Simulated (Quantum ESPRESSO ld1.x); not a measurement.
Results of a calculation; reference values are marked as such.
U30+, configuration [Kr] 4d10 4f14 5s2. Code: ld1.x of Quantum ESPRESSO 7.5. Model: scalar-relativistic Kohn-Sham, LDA (Slater exchange, Perdew-Zunger correlation), spin-polarised, spherical densities, point nucleus.

Radial electron density D(r) = 4 pi r^2 rho(r):

```
   r/bohr * D(r) (the largest magnitude, 180, reaches the edge; | marks zero)
  0.00174 |            *
 0.001994 |               *
 0.002266 |                 *
 0.002575 |                    *
 0.002927 |                      *
 0.003327 |                         *
 0.003781 |                            *
 0.004332 |                               *
 0.004923 |                                  *
 0.005596 |                                    *
  0.00636 |                                      *
 0.007228 |                                       *
 0.008215 |                                        *
 0.009337 |                                        *
   0.0107 |                                       *
  0.01216 |                                     *
  0.01382 |                                    *
   0.0157 |                                   *
  0.01785 |                                   *
  0.02029 |                                    *
  0.02324 |                                      *
  0.02642 |                                          *
  0.03002 |                                              *
  0.03412 |                                                   *
  0.03878 |                                                      *
  0.04408 |                                                      *
   0.0505 |                                                    *
   0.0574 |                                                *
  0.06523 |                                            *
  0.07414 |                                          *
  0.08427 |                                           *
  0.09577 |                                               *
   0.1097 |                                                   *
   0.1247 |                                                   *
   0.1417 |                                                *
   0.1611 |                                         *
   0.1831 |                                  *
   0.2081 |                               *
   0.2365 |                                *
    0.271 |                                   *
    0.308 |                                   *
     0.35 |                                *
   0.3978 |                         *
   0.4521 |                 *
   0.5139 |          *
   0.5887 |     *
   0.6691 |  *
   0.7605 | *
   0.8643 |*
   0.9824 *
    1.117 *
    1.279 *
    1.454 *
    1.652 *
```

D(r) has 4 maxima, at r = 0.00855, 0.0423, 0.120, 0.296 bohr, and minima at 0.0173, 0.0753, 0.215 bohr, inside which lie 1.84, 10.86, 30.59 electrons.

Run time: the run behind this took 0.77 s (wall time) on one thread (processor not recorded).
